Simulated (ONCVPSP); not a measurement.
**Building the ONCV potential for chromium (Cr) (LDA (Perdew-Wang 92), scalar-relativistic).**

Input for ONCVPSP 4.0.1:

```
# ATOM AND REFERENCE CONFIGURATION
# atsym  z   nc   nv     iexc    psfile
  Cr 24.00    3    4  -001012      upf
#
#   n    l    f
    1    0    2.00
    2    0    2.00
    2    1    6.00
    3    0    2.00
    3    1    6.00
    3    2    5.50
    4    0    0.50
#
# PSEUDOPOTENTIAL AND OPTIMIZATION
# lmax
    2
#
#   l,   rc,      ep,       ncon, nbas, qcut
    0    1.50    0.00    4    8    6.00
    1    1.35    0.00    3    8    8.60
    2    1.75    0.00    4    9    7.60
#
# LOCAL POTENTIAL
# lloc, lpopt,  rc(5),   dvloc0
    4    5    1.30    6.00
#
# VANDERBILT-KLEINMAN-BYLANDER PROJECTORs
# l, nproj, debl
    0    3    0.50
    1    3    1.80
    2    2    1.30
#
# MODEL CORE CHARGE
# icmod, fcfact, rcfact
    0    0.00    0.00
#
# LOG DERIVATIVE ANALYSIS
# epsh1, epsh2, depsh
   -4.00    5.00    0.02
#
# OUTPUT GRID
# rlmax, drl
    6.00    0.01
#
# TEST CONFIGURATIONS
# ncnf
    4
# nvcnf
#   n    l    f
    4
    3    0    2.00
    3    1    6.00
    3    2    5.00
    4    0    1.00
#
    4
    3    0    2.00
    3    1    6.00
    3    2    5.00
    4    0    0.00
#
    4
    3    0    2.00
    3    1    6.00
    3    2    4.00
    4    0    0.00
#
    4
    3    0    2.00
    3    1    6.00
    3    2    4.00
    4    0    1.00
#
```

Command:

```bash
oncvpsp.x < Cr.dat > Cr.out
```

Resulting log (shortened: citation, most of the input echo, consistency checks and plot data are left out):

```
ONCVPSP  (Optimized Norm-Conservinng Vanderbilt PSeudopotential)
scalar-relativistic version 4.0.1

#   n    l    f        energy (Ha)
    1    0    2.00    -2.1555139E+02
    2    0    2.00    -2.4401732E+01
    2    1    6.00    -2.0537583E+01
    3    0    2.00    -2.6541669E+00
    3    1    6.00    -1.6191074E+00
    3    2    5.50    -7.8668661E-02
    4    0    0.50    -1.4328215E-01

Reference configufation results
  iterations    32
  all-electron total energy (Ha)   -1.04845503D+03

Begin loop to  construct optimized pseudo wave functions
and semi-local pseudopoentials for all angular momenta

   Wellstate for l =  0  n =  5
     eigenvalue =   0.3567
     asymptotic potential =   0.8567
     half-point radius =  6.6357

Calculating optimized projector #   1

 for l=   0

    Fraction of norm inside rc  0.941843
    Optimizing pswf for qcut=   5.99 a_B^-1,  ecut=  17.95 Ha
    Residual kinetic energy error=  1.70D-04 Ha

    Energy error per electron        Cutoff
         Ha          eV             Ha
         0.01000     0.27211        6.99
         0.00100     0.02721        9.55
         0.00010     0.00272       28.45
         0.00001     0.00027       77.60

Calculating optimized projector #   2

 for l=   0

    Fraction of norm inside rc  0.035260
    Optimizing pswf for qcut=   5.99 a_B^-1,  ecut=  17.95 Ha
    Residual kinetic energy error=  1.05D-04 Ha

    Energy error per electron        Cutoff
         Ha          eV             Ha
         0.01000     0.27211        5.01
         0.00100     0.02721        7.64
         0.00010     0.00272       18.15
         0.00001     0.00027       59.52

Calculating optimized projector #   3

 for l=   0

    Fraction of norm inside rc  0.035268
    Optimizing pswf for qcut=   5.99 a_B^-1,  ecut=  17.95 Ha
    Residual kinetic energy error=  1.32D-04 Ha

    Energy error per electron        Cutoff
         Ha          eV             Ha
         0.01000     0.27211        5.21
         0.00100     0.02721        7.93
         0.00010     0.00272       18.84
         0.00001     0.00027       49.49

   Wellstate for l =  1  n =  4
     eigenvalue =   0.1809
     asymptotic potential =   0.6809
     half-point radius =  4.2325

   Wellstate for l =  1  n =  5
     eigenvalue =   1.9809
     asymptotic potential =   2.4809
     half-point radius =  3.1696

Calculating optimized projector #   1

 for l=   1

    Fraction of norm inside rc  0.844260
    Optimizing pswf for qcut=   8.61 a_B^-1,  ecut=  37.04 Ha
    Residual kinetic energy error=  1.90D-06 Ha

    Energy error per electron        Cutoff
         Ha          eV             Ha
         0.01000     0.27211       20.15
         0.00100     0.02721       25.79
         0.00010     0.00272       30.47
         0.00001     0.00027       34.37

Calculating optimized projector #   2

 for l=   1

    Fraction of norm inside rc  0.048031
    Optimizing pswf for qcut=   8.61 a_B^-1,  ecut=  37.04 Ha
    Residual kinetic energy error=  3.70D-07 Ha

    Energy error per electron        Cutoff
         Ha          eV             Ha
         0.01000     0.27211       15.02
         0.00100     0.02721       21.56
         0.00010     0.00272       27.17
         0.00001     0.00027       31.79

Calculating optimized projector #   3

 for l=   1

    Fraction of norm inside rc  0.067175
    Optimizing pswf for qcut=   8.61 a_B^-1,  ecut=  37.04 Ha
    Residual kinetic energy error=  1.11D-06 Ha

    Energy error per electron        Cutoff
         Ha          eV             Ha
         0.01000     0.27211       17.81
         0.00100     0.02721       24.05
         0.00010     0.00272       29.20
         0.00001     0.00027       33.54

   Wellstate for l =  2  n =  5
     eigenvalue =   1.2213
     asymptotic potential =   1.7213
     half-point radius =  4.9050

Calculating optimized projector #   1

 for l=   2

    Fraction of norm inside rc  0.669738
    Optimizing pswf for qcut=   7.61 a_B^-1,  ecut=  28.95 Ha
    Residual kinetic energy error=  1.58D-04 Ha

    Energy error per electron        Cutoff
         Ha          eV             Ha
         0.01000     0.27211       21.60
         0.00100     0.02721       25.70
         0.00010     0.00272       36.78
         0.00001     0.00027      190.24

Calculating optimized projector #   2

 for l=   2

    Fraction of norm inside rc  0.090884
    Optimizing pswf for qcut=   7.61 a_B^-1,  ecut=  28.95 Ha
    Residual kinetic energy error=  3.25D-04 Ha

    Energy error per electron        Cutoff
         Ha          eV             Ha
         0.01000     0.27211       21.82
         0.00100     0.02721       26.72
         0.00010     0.00272       40.03
         0.00001     0.00027      114.00

Construct Vanderbilt / Kleinmman-Bylander projectors

B matrix Hermiticity error, ll=   0
   1   2    1.7578E-04
   1   3   -2.0560E-04
   2   3    9.1737E-06

  Orthonormal projector coefficients -4.4605E+02 -2.5031E+00  1.4283E+00

B matrix Hermiticity error, ll=   1
   1   2    1.4967E-04
   1   3   -3.5959E-04
   2   3    6.2506E-05

  Orthonormal projector coefficients -5.6596E+00 -2.3527E+00 -8.2547E-01

B matrix Hermiticity error, ll=   2
   1   2   -7.7924E-05

  Orthonormal projector coefficients -8.4129E+00 -2.3032E+00

Pseudoatom total energy  -85.318483

Diagnostic tests using Vanderbilt-Kleinman-Bylander pseudopotentials
  1 or more projectors used as specified by nproj input data

   l    rcore       rmatch      e in        delta e   norm test  slope test

   0   1.5030821   1.5487190  -2.6541669   0.0000038   1.0001419   1.0001331
   0   1.5030821   1.5487190  -0.1432822   0.0000027   1.0000344   1.0000276
   0   1.5030821   1.5487190   0.3567178   0.0000235   1.0002291   1.0002291

   1   1.3577413   1.3989653  -1.6191074  -0.0000212   1.0001290   1.0001356
   1   1.3577413   1.3989653   0.1808926  -0.0000113   1.0002753   1.0002753
   1   1.3577413   1.3989653   1.9808926   0.0000275   1.0003093   1.0003093

   2   1.7560230   1.8093397  -0.0786687  -0.0000011   1.0000644   1.0000616
   2   1.7560230   1.8093397   1.2213313   0.0000118   1.0001456   1.0001456

 Testing for bound ghosts
   n   l    E NL Schr. Eq   E Basis Diag.   E Cutoff

       0                     -354.834031    155.08  WARNING - GHOST(-)
   1   0       -2.654163       -2.654161    155.08
   2   0       -0.143279       -0.021520    155.08

   2   1       -1.619129       -1.619008    214.68

   3   2       -0.078670       -0.072096    143.66

 Testing for highly-localized positive-energy ghosts
       l    <radius>/rc     E Basis Diag.   E Cutoff

Test configuration 0

   n   l     f        eae           eps        diff
   1   0  2.0000 -215.55139098
   2   0  2.0000  -24.40173226
   2   1  6.0000  -20.53758314
   3   0  2.0000   -2.65416692   -2.65416314    3.77D-06
   3   1  6.0000   -1.61910744   -1.61912864   -2.12D-05
   3   2  5.5000   -0.07866866   -0.07866975   -1.09D-06
   4   0  0.5000   -0.14328215   -0.14327948    2.68D-06

    Total energies and differences
      AE_ref= -1.04845503D+03  AE_tst= -1.04845503D+03  dif=  0.00D+00
      PS_ref= -8.53184832D+01  PS_tst= -8.53184832D+01  dif= -1.98D-12
      PSP excitation error=  1.98D-12

Test configuration 1

   n   l     f        eae           eps        diff
   1   0  2.0000 -215.59744222
   2   0  2.0000  -24.45533960
   2   1  6.0000  -20.59041832
   3   0  2.0000   -2.70327965   -2.70257500    7.05D-04
   3   1  6.0000   -1.66653405   -1.66636980    1.64D-04
   3   2  5.0000   -0.11498418   -0.11474028    2.44D-04
   4   0  1.0000   -0.15403243   -0.15426927   -2.37D-04

    Total energies and differences
      AE_ref= -1.04845503D+03  AE_tst= -1.04848122D+03  dif= -2.62D-02
      PS_ref= -8.53184832D+01  PS_tst= -8.53448777D+01  dif= -2.64D-02
      PSP excitation error=  1.98D-04

Test configuration 2

   n   l     f        eae           eps        diff
   1   0  2.0000 -215.85898812
   2   0  2.0000  -24.70715512
   2   1  6.0000  -20.84311715
   3   0  2.0000   -2.96327971   -2.96315608    1.24D-04
   3   1  6.0000   -1.92781864   -1.92770597    1.13D-04
   3   2  5.0000   -0.37339174   -0.37349002   -9.83D-05

    Total energies and differences
      AE_ref= -1.04845503D+03  AE_tst= -1.04821909D+03  dif=  2.36D-01
      PS_ref= -8.53184832D+01  PS_tst= -8.50826522D+01  dif=  2.36D-01
      PSP excitation error=  1.11D-04

Test configuration 3

psatom: WARNING lschvkbb convergence error n,l,iter=   3   2   3
ea(ii),et,emin,emax -7.866975E-02 -8.653672E-02 -8.653672E-02 -8.653672E-02
run_config: WARNING for fully non-local PS atom, stg. 1
 WARNING no output for configuration 4

Test configuration 4

   n   l     f        eae           eps        diff
   1   0  2.0000 -216.03753529
   2   0  2.0000  -24.91057468
   2   1  6.0000  -21.04408270
   3   0  2.0000   -3.14277482   -3.13912957    3.65D-03
   3   1  6.0000   -2.10119142   -2.09882959    2.36D-03
   3   2  4.0000   -0.51820410   -0.51485648    3.35D-03
   4   0  1.0000   -0.42912337   -0.42968391   -5.61D-04

    Total energies and differences
      AE_ref= -1.04845503D+03  AE_tst= -1.04817797D+03  dif=  2.77D-01
      PS_ref= -8.53184832D+01  PS_tst= -8.50429698D+01  dif=  2.76D-01
      PSP excitation error=  1.54D-03
```

Note: ghosts flagged at negative energy: s at -9655.5 eV; no localised positive-energy state flagged. A true bound ghost makes a file unfit for plane-wave use.

The run took about 4.6 s on one core of a shared server CPU.
